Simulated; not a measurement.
Relative stability

Two relaxed structures of CH4BClSi, closed shell (PBE0-D4/def2-TZVP; forces vanish, vibrations not checked).

A:

```json
{"atom": "Si1", "x (Å)": "0.5381", "y (Å)": "0.9273", "z (Å)": "0.0445"}
{"atom": "C2", "x (Å)": "-0.5364", "y (Å)": "-0.2563", "z (Å)": "0.5644"}
{"atom": "B3", "x (Å)": "-1.5561", "y (Å)": "-0.9517", "z (Å)": "1.1178"}
{"atom": "Cl4", "x (Å)": "1.1177", "y (Å)": "-2.7607", "z (Å)": "-0.8441"}
{"atom": "H5", "x (Å)": "1.7430", "y (Å)": "0.6460", "z (Å)": "-0.7646"}
{"atom": "H6", "x (Å)": "0.3851", "y (Å)": "2.3692", "z (Å)": "0.3450"}
{"atom": "H7", "x (Å)": "0.3491", "y (Å)": "-1.8839", "z (Å)": "-0.2300"}
{"atom": "H8", "x (Å)": "-2.4171", "y (Å)": "-1.6044", "z (Å)": "1.5759"}
```

B:

| atom | x (Å) | y (Å) | z (Å) |
| --- | --- | --- | --- |
| Si1 | 0.5744 | 0.2148 | 0.0661 |
| C2 | -0.6283 | -0.4688 | -0.9849 |
| B3 | -1.2255 | -0.2968 | 0.3545 |
| Cl4 | 2.1670 | -2.4044 | 0.5702 |
| H5 | 1.9308 | 0.7671 | -0.1906 |
| H6 | 0.9953 | -2.6897 | 0.1306 |
| H7 | -0.9452 | -0.8172 | -1.9601 |
| H8 | -2.1781 | -0.4186 | 1.0508 |

Program: an electronic-structure code. Basis: def2-TZVPP. Cores are frozen in the correlated methods. B3LYP uses VWN-RPA correlation.

Problem. Which structure is lower at CCSD(T), and by how much? (Judge from chemistry; the value comes from the calculation.)

Solution. The calculation gives: B, by 0.282 eV (electronic energy, against the other). By their contacts, A is a complex of CH₃BSi ([BH][C][SiH2]) + HCl and B is a complex of CH₃BSi ([BH]1[CH][SiH]1) + HCl.

All methods give the same order:

```
   method  E(B) − E(A) (eV)
   PBE-D4            -0.356
r2SCAN-D4            -0.309
  PBE0-D4            -0.410
 B3LYP-D4            -0.104
  wB97M-V            -0.338
       HF            -0.067
      MP2            -0.232
     CCSD            -0.289
  CCSD(T)            -0.282
```

The T1 diagnostic stays at or below 0.014.

Labels in which every atom is bracketed show which atoms are joined, not bond orders.

For scale, one of the runs: CCSD(T)/def2-TZVPP, 202 basis functions, launched by `dft run in.yaml --threads 2 --pin off --events-out ev --progress --plain --max-ram 4352MiB`. Time: 45 s of wall clock on 2 CPU threads of an Intel Xeon Platinum 8259CL; the host was shared. Peak host memory: 2.4 GiB.
